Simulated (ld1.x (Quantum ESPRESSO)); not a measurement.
Pseudopotential generation for titanium (Ti): PAW, revPBE, scalar-relativistic.

ld1.x (Quantum ESPRESSO) 7.5 input, shortened:

```
&input
   title='Ti', zed=22., rel=1, dft='REVPBE', iswitch=3,
   config='[Ar] 3d1 4s0 4p0'
 /
 &inputp
   pseudotype=3, lpaw=.true., tm=.true., lloc=-1, rcloc=2.15,
   nlcc=.true., new_core_ps=.true.,
   which_augfun='PSQ', rmatch_augfun_nc=.true.
 /
6
4S  1  0   0.00   0.00  1.65  2.25  0.0
4S  1  0   0.00   1.80  1.65  2.25  0.0
4P  2  1   0.00   0.00  1.95  2.35  0.0
4P  2  1   0.00   2.60  1.95  2.35  0.0
3D  3  2   1.00   0.00  2.10  2.65  0.0
3D  3  2   0.00  -1.90  2.10  2.65  0.0
 &test
   configts(1)='3d1 4s0 4p0'
 /
```

All-electron outer shells of the reference configuration (revPBE, scalar-relativistic, ld1.x):

```csv
shell,level (eV),outermost node (bohr),outermost maximum (bohr)
3p,-70.90,0.37,0.89
3d,-34.61,–,0.92
4s,-26.47,1.20,2.42
4p,-21.01,1.30,2.71
```

Results:

```
Cutoffs needed                            : 10 Ry and 15 Ry (the cutoffs (Ry, on a coarse ladder) from which the occupation-weighted sum of valence levels, in a spherical-Bessel basis at the reference potential, stays within 10 and 1 mRy of its value at 400 Ry)
Ghost test                                : no extra level below or beside the all-electron valence levels (s, p, d, f tested) (spherical-Bessel basis up to 400 Ry, 20 bohr box)
Configuration tests                       : test run stopped at test 1 of 7 (negative rho)
Lowest eigenvalue of the overlap operator : 0.10 (d channel)
Density cutoff estimated by the generator : 106 Ry
```

Generation and tests took about 0.88 s on one core of a shared server CPU.
